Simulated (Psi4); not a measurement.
Cl2Mg, singlet, geometry from GFN2-xTB, held fixed. It is bent, whereas the free MgCl2 molecule is linear and has no dipole moment.

Here is a job for Psi4.
```
memory 2 GB

molecule {
0 1
  Mg    0.19399681    0.27820801    0.27282162
  Cl    1.38743119    0.24793396   -1.48450411
  Cl   -1.52437011   -0.44431609    1.29192414
}

set basis def2-sv(p)

energy('pbe')
print_variables()
```

Question: Predict the dipole moment at this bent geometry from PBE/def2-SV(P) (Psi4).

Answer: 2.62 D

Question: Work out the nuclear repulsion energy from the coordinates (it depends on neither functional nor basis).

Answer: 139.0881 Eh
